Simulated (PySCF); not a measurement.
Compound: C3H11B2N.
Bonds: B1–C2, C2–B3, B3–N4, N4–C5, N4–C6. Hydrogens: H7, H8 on B1; H9, H10 on C2; H11 on B3; H12, H13, H14 on C5; H15, H16, H17 on C6.

Torsions of this conformer, `[BH2:1][CH2:2][BH:3][N:4]([CH3:5])[CH3:6]`: B1–C2–B3–N4 -83°, C2–B3–N4–C5 -179°.

The closed-shell ground state was solved at several levels (PySCF, density fitting, gas phase, non-relativistic). Isolated species at its PBE0-D3(BJ)/def2-SVP geometry (one conformer only).

```csv
level,basis functions,total energy (Eh),HOMO (eV),LUMO (eV),gap (eV),dipole (D)
PBE0/pcSseg-1,157,-225.0885,-7.38,-1.20,6.18,2.33
B3LYP/pcJ-1,272,-225.4385,-7.17,-1.39,5.78,2.30
B3LYP/pcSseg-2,370,-225.5123,-7.17,-1.45,5.72,2.15
```

Task: What might wB97X-D/def2-SVPD (208 basis functions) give for the same quantities?

Result: Total energy -225.1865 Eh, HOMO -9.22 eV, LUMO 0.63 eV, gap 9.85 eV, dipole 2.08 D.

Task: Over all these levels, which gives the widest orbital gap and which the narrowest?

Result: wB97X-D/def2-SVPD (range-separated hybrid) has the widest, 9.85 eV, and B3LYP/pcSseg-2 (global hybrid, 20 % exact exchange) the narrowest, 5.72 eV. Functional and basis both differ between the two, so the spread mixes both effects.

Task: How far do the dipole and the HOMO energy spread over the levels?

Result: The dipole runs from 2.08 to 2.33 D (mean 2.22 D) and the HOMO from -9.22 to -7.17 eV.

Note: wB97X-D ran without an empirical dispersion term, which enters the total energy and its gradient alone.

Wall time of the runs with 17 atoms in the input: PBE0/pcSseg-1 NMR shielding, 15 s; B3LYP/pcJ-1 indirect spin-spin coupling, 60 s; B3LYP/pcSseg-2 NMR shielding, 62 s; TDDFT wB97X-D/def2-SVPD, 1.7 min. They ran on one thread of Arm Neoverse V1. This isn't a like-for-like benchmark. The hosts were shared with other jobs, which can slow a run.
